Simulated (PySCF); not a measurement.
Computed with TPSSh-D3(BJ)/def2-TZVP // BP86-D3(BJ)/def2-SVP run with PySCF. Isolated molecules, 0 K electronic values unless said otherwise. One relaxed conformer stands for a flexible species; it need not be the lowest. 

Reference species: [Zr(F)4(CH3OH)] (neutral, multiplicity 1).

```json
{
 "HOMO–LUMO gap": "7.87 eV"
}
```

Changed species: [Zr(F)4(CH3CN)] (adduct with CH3CN; the reference has adduct with CH3OH).

**Question.** Give the shifts of the HOMO–LUMO gap.

**Answer.** the HOMO–LUMO gap rises by 0.09 eV, to 7.96 eV.
